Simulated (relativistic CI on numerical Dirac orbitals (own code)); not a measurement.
**Energy levels of Mc⁵⁹⁺**

Computed by Dirac-Coulomb-Breit CI, KLI orbitals optimised for each configuration, model QED, unscaled Slater integrals (own radial code, finite nucleus).

Configuration list (outside the closed core [Ar] 3d10): 4s²4p⁶4d¹⁰4f¹⁰, 4s²4p⁶4d⁹4f¹¹, 4s²4p⁶4d⁸4f¹², 4s²4p⁶4d¹⁰4f⁹5s, 4s²4p⁵4d¹⁰4f¹¹, 4s²4p⁶4d¹⁰4f⁸5s², 4s²4p⁶4d¹⁰4f⁹5p, 4s²4p⁶4d¹⁰4f⁸5s5p, 4s²4p⁶4d⁹4f¹⁰5s, 4s²4p⁴4d¹⁰4f¹², 4s4p⁶4d¹⁰4f¹¹, 4s²4p⁵4d⁹4f¹², 4p⁶4d¹⁰4f¹², 4s4p⁶4d⁹4f¹², 4p⁶4d¹⁰4f¹¹5s, 4p⁶4d¹⁰4f¹¹5p, 4p⁶4d¹⁰4f¹⁰5s². Levels of other configurations are missing.

The lowest level is 4s²4p⁶4d¹⁰4f¹⁰ ⁵I8, with 46 % of that term; Hund's rules for 4s²4p⁶4d¹⁰4f¹⁰ give ⁵I with J = 8, in agreement.

| No. | Configuration | Term | J | E (cm⁻¹) | % | Next component (%) | Lifetime (s) |
| --- | --- | --- | --- | --- | --- | --- | --- |
| 1 | 4s²4p⁶4d¹⁰4f¹⁰ | ⁵I | 8 | 0 | 46 | 41 ³K |  |
| 2 | 4s²4p⁶4d¹⁰4f¹⁰ | ³G | 5 | 70032 | 47 | 16 ³H |  |
| 3 | 4s²4p⁶4d¹⁰4f¹⁰ | ³D | 2 | 79558 | 29 | 23 ¹D |  |
| 4 | 4s²4p⁶4d¹⁰4f¹⁰ | ³H | 6 | 123654 | 48 | 24 ⁵G | 2.92e-02 |
| 5 | 4s²4p⁶4d¹⁰4f¹⁰ | ³F | 4 | 139982 | 49 | 15 ³G | 7.13e-01 |
| 6 | 4s²4p⁶4d¹⁰4f¹⁰ | ³F | 4 | 147083 | 38 | 25 ¹G | 9.04e-02 |
| 7 | 4s²4p⁶4d¹⁰4f¹⁰ | ¹D | 2 | 208075 | 28 | 24 ³P | 9.00e-03 |
| 8 | 4s²4p⁶4d¹⁰4f¹⁰ | ³P | 0 | 318941 | 55 | 28 ¹S | 1.41e-01 |
| 9 | 4s²4p⁶4d¹⁰4f¹⁰ | ⁵I | 7 | 353802 | 70 | 26 ³K | 6.74e-07 |
| 10 | 4s²4p⁶4d¹⁰4f¹⁰ | ⁵I | 8 | 388169 | 41 | 24 ¹L | 1.13e-06 |
| 11 | 4s²4p⁶4d¹⁰4f¹⁰ | ⁵F | 5 | 420917 | 37 | 24 ³H | 1.01e-06 |
| 12 | 4s²4p⁶4d¹⁰4f¹⁰ | ³G | 4 | 422501 | 39 | 25 ⁵F | 7.83e-07 |
| 13 | 4s²4p⁶4d¹⁰4f¹⁰ | ³H | 6 | 429658 | 37 | 36 ⁵G | 2.18e-06 |
| 14 | 4s²4p⁶4d¹⁰4f¹⁰ | ³L | 9 | 433186 | 78 | 22 ³M | 8.57e-06 |
| 15 | 4s²4p⁶4d¹⁰4f¹⁰ | ⁵F | 3 | 436216 | 37 | 32 ³D | 1.31e-06 |
| 16 | 4s²4p⁶4d¹⁰4f¹⁰ | ³D | 1 | 436271 | 54 | 24 ⁵F | 9.85e-07 |
| 17 | 4s²4p⁶4d¹⁰4f¹⁰ | ⁵S | 2 | 438680 | 36 | 29 ³F | 1.17e-06 |
| 18 | 4s²4p⁶4d¹⁰4f¹⁰ | ³I | 7 | 462380 | 52 | 18 ¹K | 7.26e-06 |
| 19 | 4s²4p⁶4d¹⁰4f¹⁰ | ⁵G | 5 | 463979 | 47 | 21 ⁵F | 1.02e-06 |
| 20 | 4s²4p⁶4d¹⁰4f¹⁰ | ³M | 10 | 468107 | 80 | 20 ¹N | 5.34e-03 |
| 21 | 4s²4p⁶4d¹⁰4f¹⁰ | ⁵D | 4 | 477355 | 29 | 24 ¹G | 1.76e-06 |
| 22 | 4s²4p⁶4d¹⁰4f¹⁰ | ³F | 3 | 478536 | 45 | 26 ⁵G | 9.13e-07 |
| 23 | 4s²4p⁶4d¹⁰4f¹⁰ | ¹I | 6 | 495463 | 34 | 31 ³H | 6.40e-06 |
| 24 | 4s²4p⁶4d¹⁰4f¹⁰ | ³G | 5 | 501832 | 33 | 26 ³H | 2.84e-06 |
| 25 | 4s²4p⁶4d¹⁰4f¹⁰ | ³H | 6 | 514047 | 27 | 22 ³I | 2.08e-06 |
| 26 | 4s²4p⁶4d¹⁰4f¹⁰ | ³H | 4 | 514501 | 34 | 30 ¹G | 2.54e-06 |
| 27 | 4s²4p⁶4d¹⁰4f¹⁰ | ⁵D | 3 | 515055 | 41 | 36 ³F | 1.11e-06 |
| 28 | 4s²4p⁶4d¹⁰4f¹⁰ | ¹D | 2 | 515894 | 37 | 20 ³F | 8.36e-06 |
| 29 | 4s²4p⁶4d¹⁰4f¹⁰ | ³K | 8 | 530164 | 42 | 40 ¹L | 1.58e-04 |
| 30 | 4s²4p⁶4d¹⁰4f¹⁰ | ³I | 7 | 552865 | 35 | 33 ³K | 9.66e-06 |

Energies count from the lowest computed level; lifetimes are radiative, by E1, M1, E2, M2 decay to levels of this space only; some are left blank where a channel outside the calculation adds to the decay or the decay crosses a small, uncertain gap.

The mean weight of the leading LS term, summed over parents, in these 30 levels is 43 %, and that of the leading jj configuration (from the same eigenvectors) 98 %, so jj coupling describes them better and the LS labels are nominal.

At this charge energies of transitions that change n are usually good to better than 1 %, and those within a shell (Δn = 0) to a few per cent.

LS names give the leading component of a level, which can be under half, so a name can repeat, a term be missing and a line seem to break the LS rules.

Time and hardware: the run behind this took 20 s of wall time on one thread (processor not recorded).
